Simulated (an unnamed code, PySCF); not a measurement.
Breaking the B1–H2 bond in BClH2 (SMILES BCl) (multiplicity 1 held, fragments rigid). Energies count from the point at 1.185 Å.
Geometry at that point (charge 0, multiplicity 1):
| atom | x (Å) | y (Å) | z (Å) |
|---|---|---|---|
| B | -0.0167 | -0.3990 | -1.1183 |
| H | -1.0656 | -0.4900 | -1.6631 |
| H | 1.0164 | -0.6832 | -1.6253 |
| Cl | 0.0078 | 0.1864 | 0.5224 |

Restricted levels (R-, RO-) in cc, def2 and unpolarised 6-31G sets keep to the state of the molecule at rest. Unrestricted levels (U-) break spin symmetry where that is lower. Active spaces are followed from a long bond inwards. Left out are points that failed, MP2 points that dive below the minimum, coupled-cluster points behind a jump of the amplitudes or a sharp parting from full CI or MRCI, small-basis points behind a change of solution, and semi-empirical points at long bonds. Curves can end on different states.

Correlated levels freeze the cores. Rows in 6-31G* carry no dispersion term and start afresh at each structure (6-31G* with six Cartesian d functions).

Programs: unnamed code; PySCF for 6-31G* rows. Each number belongs to the level named beside it.

Energies in kJ/mol.

```
R (Å)  U-PBE/cc-pV(T+d)Z  R-BP86/6-31G*  R-r2SCAN/cc-pV(T+d)Z  U-r2SCAN/cc-pV(T+d)Z  U-CCSD/cc-pV(T+d)Z  FIC-MRCISD+Q on CASSCF(2,2)/cc-pV(T+d)Z
-----  -----------------  -------------  --------------------  --------------------  ------------------  ---------------------------------------
0.948                107            115                   104                   104                 103                                      104
1.067                 23             26                    21                    21                  21                                       21
1.185                  0              0                     0                     0                   0                                        0
1.304                 11             10                    13                    13                  14                                       13
1.422                 40             39                    44                    44                  46                                       45
1.600                 99             99                   107                   107                 110                                      108
1.778                163            163                   174                   174                 178                                      175
2.074                262            264                   278                   278                 284                                      275
2.371                345            348                   365                   354                 366                                      350
2.726                403            426                   445                   397                 425                                      407
3.200                430            497                   518                   423                 450                                      441
3.793                437       left out                   571                   434                 455                                      453
```

Doubts at one or more of the structures used: a spin-contaminated determinant (U-PBE/cc-pV(T+d)Z, U-r2SCAN/cc-pV(T+d)Z, U-CCSD/cc-pV(T+d)Z); a restricted determinant that unrestricted orbitals would lower (R-BP86/6-31G*, R-r2SCAN/cc-pV(T+d)Z); T1 above 0.05 (U-CCSD/cc-pV(T+d)Z).
